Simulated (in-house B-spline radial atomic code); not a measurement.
**Removing one electron from Fl2+**

Closed shell [Rn] 5f14 6d10 7s2. Computed with a B-spline radial code for spherical atoms: Koopmans values of Dirac-Hartree-Fock plus a diagonal self-energy, in second order or with its direct term screened (direct RPA, with the hole-particle interaction, or full time-dependent Hartree-Fock), linearised in energy; no-pair Dirac-Coulomb Hamiltonian, finite nucleus. Shifts add to the Koopmans value (the ΔSCF shift is orbital relaxation alone); the final value takes TDHF screening with Breit and QED.

The configuration is carried over from the isoelectronic series.

Command:
```bash
python run_mb.py task.json out
```
Settings (nuclear radius in fm, box in bohr, cutoff in hartree):
```
basis_form          2
Z                   114
core_configuration  [Rn] 5f14 6d10 7s2
rms_radius          6.10357
mass_number         290
speed_of_light      137.036
box_radius          16.642
lmax                7
intervals           63
virtual_cutoff      51984.0
```

Run time, properties included: 2.6 min on 1 thread of Arm Neoverse V2 (shared host).

Energies in eV:

```tsv
subshell	Koopmans	ΔSCF shift	second order	direct RPA	hole-particle	TDHF	Breit + QED	final
7s1/2	34.26	-0.510	?	?	?	?	?	?
6d5/2	37.53	-1.283	-0.037	0.291	0.050	0.105	0.051	37.69
```

(1) What does the self-energy do to 7s1/2?

Results:

(1) It shifts the removal energy by 1.918 eV in second order, 0.891 with direct RPA, 0.906 with the hole-particle term and 1.052 with TDHF screening (quasi-particle weight 0.966); Breit and QED add -0.150 eV. The final value is 35.16 eV.
